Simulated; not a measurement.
Results of a calculation; reference values are marked as such.
Species: Rn1.75+. Configuration: [Hg] 6p(up 2.5, down 1.75) (fractional occupations, a model configuration). Code: a radial shooting solver on a logarithmic mesh with Libxc functionals. Model: scalar-relativistic Kohn-Sham, SCAN, spin-polarised, spherical densities, finite nucleus; meta-GGA in the generalised Kohn-Sham scheme; Fermi nuclear charge, rms radius 5.6915 fm.

X-ray form factor f0, the Fourier transform of the density (f0(0) = 84.25):

sin(theta)/lambda (1/angstrom)  f0 (electrons)
0.05                                    83.212
0.1                                     80.405
0.15                                    76.544
0.2                                     72.342
0.25                                    68.244
0.3                                     64.425
0.4                                     57.623
0.5                                     51.723
0.6                                     46.611
0.8                                     38.485
1                                       32.336
1.25                                    26.277
1.5                                     21.626
2                                       16.054

Time and hardware: the run behind this took 0.51 s on one thread (processor not recorded).
